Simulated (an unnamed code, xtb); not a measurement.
One start relaxed at several levels (xtb for GFN2-xTB, else the unnamed code in def2-TZVP; correlated levels with the program's default frozen cores; the unnamed code runs restricted): Si2Cl2, start arrangement: twisted.

```xyz
4

Si     0.1587    -1.1815    -0.5585
Si     0.8447     0.2727     0.9722
Cl    -0.1708    -0.1830    -2.4098
Cl    -0.8327     1.0920     1.9959
```
Charge 0, spin multiplicity 1.

MP2 started from a stationary point reached with PBE0-D3(BJ)/def2-TZVP. Bonds are judged by distance (1.2 times the sum of covalent radii, 1.32 for bridging hydrogen, 1.5 where pieces are held stiffly; atoms across a flat four-ring of two O, N, S or halogen bridges, and doubly bridged s-block atoms, are not joined).

| level | first stationary point | lowering from it (kcal/mol) | final structure | point group | Cl–Si bonds (Å) | Si–Si bonds (Å) | lowest mode (cm⁻¹) | rough cost (core-s, shared machine) |
|---|---|---|---|---|---|---|---|---|
| GFN2-xTB | minimum | 0.0 | network as at the start; a twisted (dihedral 106°) chain Cl–Si–Si–Cl | C2 | 2.145 | 2.300 | 41 | - |
| PBE0-D3(BJ) | minimum | 0.0 | three-dimensional, 5 bonds (2 Cl with 2 neighbours, 2 Si with 3 neighbours) | C2v | 2.321 | 2.331 | 175 | 100 |
| MP2 | minimum | 0.0 | three-dimensional, 5 bonds (2 Cl with 2 neighbours, 2 Si with 3 neighbours) | C2v | 2.321 | 2.337 | 179 | 200 (from a pre-relaxed start) |
